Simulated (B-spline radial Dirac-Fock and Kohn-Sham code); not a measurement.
Model: Dirac-Fock (average of configuration) total-energy differences with a finite nucleus, the Breit interaction including its frequency dependence, and self-energy and vacuum-polarisation corrections. Program: a radial B-spline solver. Free neutral atoms.

Problem. Order these X-ray lines by photon energy, lowest first.
A. At Kα1
B. At Kβ1
C. Ra Kβ3
D. Cf Kβ2''
E. No Kβ2''
F. Fr Kβ2''

Solution. A (81512.1 eV), B (92303.1 eV), C (99418.8 eV), F (100114.9 eV), D (133305.4 eV), E (147305.0 eV).

Values without a named source are computed, but for edge energies of neutral atoms, which are taken from tables.
